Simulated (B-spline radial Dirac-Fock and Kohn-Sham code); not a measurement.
**Fm: input and output of one calculation**

ΔSCF core binding energies without Breit or QED terms, calculated with an atomic code on a B-spline grid. Keys: rel is the Hamiltonian (dirac, or spin-free x2c and nr, where L3 and M5 stand for the whole 2p and 3d shells), method is hf or an exchange,correlation pair (spin-unpolarised, also for the hole states), nuc the nuclear model, radius_factor scales its radius, rmax is the box in bohr, h the logarithmic mesh step, order the B-spline order, points the quadrature points per cell, c_factor scales the speed of light, and damp, ndamp, maxit and tol steer the iteration. The run stops when the commutator error falls below 10·tol·max(1, Z/10), or the numerical noise floor, and the energy has settled to about 1e-8 Ha; the virial ratio is −V/T.

Input (task.json):

```json
{"items": [{"Z": 100, "q": 0, "cfg": [[1, 0, 2], [2, 0, 2], [2, 1, 6], [3, 0, 2], [3, 1, 6], [3, 2, 10], [4, 0, 2], [4, 1, 6], [4, 2, 10], [4, 3, 14], [5, 0, 2], [5, 1, 6], [5, 2, 10], [5, 3, 12], [6, 0, 2], [6, 1, 6], [7, 0, 2]], "A": 257, "rrms": 5.8852, "do": "settings", "holes": ["K", "L3", "M5"],
  "settings": [{"rel": "dirac", "method": "hf", "nuc": "fermi", "radius_factor": 1.0, "rmax": 45.0, "h": 0.12, "order": 8, "points": 10, "c_factor": 1.0, "maxit": 60, "damp": 0.5, "ndamp": 3, "tol": 1e-08}]}]}
```

Command: `python xray2_run.py task.json out`

Ground-state iterations:

```
iter   energy (Ha)        error
   1   -34860.42432448  2.17e+00
   2   -34862.53579866  1.37e-01
   3   -34863.60603786  4.09e-02
   4   -34863.65898005  1.90e-02
   5   -34863.66072682  5.27e-03
   6   -34863.66128233  2.33e-03
   7   -34863.66194861  7.06e-04
   8   -34863.66200628  5.85e-05
   9   -34863.66200724  1.14e-05
  10   -34863.66200729  3.39e-06
  11   -34863.66200729  1.80e-07
```

The ground state converged in 11 iterations, with total energy -34863.66201 Ha, virial ratio 1.77761 and highest orbital energy -5.55 eV. ΔSCF binding energies: K (1s) 142914.7 eV, L3 (2p3/2) 20947.7 eV, M5 (3d5/2) 4506.1 eV.
